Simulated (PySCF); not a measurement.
**Correlation energy of Po+ (polonium, charge +1)**

[Xe] 4f14 5d10 6s2 6p3, high-spin 4S determinant. All numbers are calculated (PySCF 2.14, scalar relativity by spin-free X2C-1e, in aug-cc-pwCVTZ-DK3). Frozen: [Xe] 4f14 5d10; 5 electrons correlated.

```
  level  correlation energy (mhartree)
   CCSD                         -64.54
    (T)                          -1.66
CCSD(T)                         -66.20
```

Diagnostics: T1 = 0.0031, D1 = 0.0081, largest double amplitude 0.032.

Spin-orbit coupling is strong in this species (close to jj coupling), so the high-spin LS determinant is a model state, not a physical level.

Cost of the coupled-cluster step: about 20 core-seconds, for 5 correlated electrons.

Spin-orbit coupling is strong in this species, so the high-spin LS determinant is a model state.
